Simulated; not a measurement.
**Which isomer of C2HBF gives these data?**

These gas-phase data were calculated for one isomer of C2HBF at B3LYP-D3(BJ)/6-311G** (harmonic, unscaled wavenumbers; equilibrium rotational constants with average atomic masses):

| Quantity | Value |
| --- | --- |
| rotational constants | 38.87, 6.516, 5.581 GHz |
| all wavenumbers above 1500 cm⁻¹ | 3193, 1668 |

Candidates:

(1) `[C]#CBF`, a doublet
(2) `FB1[C]=C1`, a doublet
(3) `C#C[B]F`, a doublet

**Question.** Which structure fits?

**Answer.** Candidate (2). No mode falls between 3300 and 3560 cm⁻¹, where the ≡C–H stretch of (3) would stand. No mode falls between 2350 and 2900 cm⁻¹, where the B–H stretch of (1) would stand.

The same quantities for all candidates:

|  | rotational constants (GHz) | wavenumbers above 1500 cm⁻¹ | E above the lowest, B3LYP-D3(BJ)/6-311G** (kcal/mol) |
| --- | --- | --- | --- |
| (1) | 44.8, 4.818, 4.35 | 2626 | 31.6 |
| (2) | 38.87, 6.516, 5.581 | 3193, 1668 | 0.0 |
| (3) | 126.4, 4.052, 3.926 | 3460, 2108 | 1.4 |

Open shells are spin-unrestricted. Programs: an electronic-structure code.

Time and hardware: 6 timed runs behind this (inputs of 5 atoms) took 16 to 57 s of wall time each (median 33 s), on one thread of Arm Neoverse V2. The hosts were shared, so the times are rough. The program was a development build.
